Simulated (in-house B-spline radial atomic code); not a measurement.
Inner levels of hassium as electrons are removed. A shift is the extra binding of the orbital against the neutral atom ([Rn] 5f14 6d3/2(4) 6d5/2(2) 7s2). The density at the nucleus is averaged over the nuclear charge. Computed with an all-electron radial atomic-structure program (B-spline basis): Dirac-Hartree-Fock, jj configuration that fills j = l - 1/2 first, finite nuclei.

For ions that NIST doesn't list, the configuration is carried over from the isoelectronic series.

A number in brackets counts the electrons of a j subshell.

```
  ion                                  configuration  shift of 3d3/2 (eV)  shift of 4p1/2 (eV)  shift of 5d3/2 (eV)  radius of 3d3/2 (bohr)  radius of 4p1/2 (bohr)  radius of 5d3/2 (bohr)  Σ<r²> (bohr²)  change of density at nucleus (bohr⁻³)
Hs17+                                  [Rn] 5f5/2(5)               397.42               391.63                365.2                 0.10963                 0.24034                 0.59932           21.5                                 7969.9
Hs18+                                  [Rn] 5f5/2(4)               434.76               428.22               395.48                 0.10962                 0.24028                   0.596         20.599                                   9163
Hs19+  [Xe] 4f14 5d10 5f5/2(6) 5f7/2(2) 6s2 6p1/2(1)                421.7               415.64                395.5                 0.10962                 0.24043                 0.60229         17.077                                 6473.9
Hs20+           [Xe] 4f14 5d10 5f5/2(6) 5f7/2(2) 6s2               451.28               444.27               422.37                 0.10961                 0.24044                 0.59998         15.935                                 5193.6
Hs21+           [Xe] 4f14 5d10 5f5/2(6) 5f7/2(1) 6s2               489.56               481.43               455.61                 0.10961                 0.24038                 0.59679         15.181                                 6247.9
Hs22+                    [Xe] 4f14 5d10 5f5/2(6) 6s2                528.8               519.45               489.42                 0.10961                 0.24032                 0.59358         14.459                                 7341.9
Hs23+                    [Xe] 4f14 5d10 5f5/2(5) 6s2               568.96               558.64               521.74                  0.1096                 0.24025                 0.59016          13.78                                 8535.1
Hs24+                    [Xe] 4f14 5d10 5f5/2(4) 6s2               610.03               598.65               554.56                 0.10959                 0.24018                 0.58676         13.129                                 9768.2
Hs25+                    [Xe] 4f14 5d10 5f5/2(3) 6s2               651.99               639.46               587.87                 0.10958                 0.24011                 0.58337         12.504                                11041.4
Hs26+                    [Xe] 4f14 5d10 5f5/2(2) 6s2               694.83               681.07               621.66                 0.10957                 0.24003                    0.58         11.902                                12354.5
Hs27+                    [Xe] 4f14 5d10 5f5/2(1) 6s2               738.56               723.46               655.93                 0.10956                 0.23994                 0.57665         11.323                                13707.3
Hs28+                    [Xe] 4f14 5d10 5f5/2(1) 6s1               773.71               757.52               686.85                 0.10955                  0.2399                 0.57466         10.464                                 1578.2
Hs29+                        [Xe] 4f14 5d10 5f5/2(1)               809.31                  792               718.07                 0.10955                 0.23985                 0.57266         9.6251                                 -10974
Hs30+                                 [Xe] 4f14 5d10               855.09               836.23               753.56                 0.10953                 0.23976                 0.56935         9.1081                               -10165.7
Hs31+                    [Xe] 4f14 5d3/2(4) 5d5/2(5)               904.42                882.9               792.63                 0.10952                 0.23965                 0.56579         8.6508                                -8948.1
Hs32+                    [Xe] 4f14 5d3/2(4) 5d5/2(4)               954.43               930.14                832.1                  0.1095                 0.23954                 0.56229         8.2047                                -7696.4
Hs33+                    [Xe] 4f14 5d3/2(4) 5d5/2(3)              1005.12               977.95               871.95                 0.10948                 0.23942                 0.55884         7.7695                                -6410.2
Hs34+                    [Xe] 4f14 5d3/2(4) 5d5/2(2)              1056.48              1026.31               912.19                 0.10945                  0.2393                 0.55544         7.3447                                -5090.2
Hs35+                    [Xe] 4f14 5d3/2(4) 5d5/2(1)              1108.52              1075.23                952.8                 0.10943                 0.23918                  0.5521           6.93                                -3735.7
Hs36+                             [Xe] 4f14 5d3/2(4)              1161.22               1124.7               993.79                 0.10941                 0.23905                  0.5488          6.525                                -2347.7
```

Cost: 21 timed runs behind this needed 0.75 to 2.5 s of wall time each (median 1.3 s), on one thread (processor not recorded).
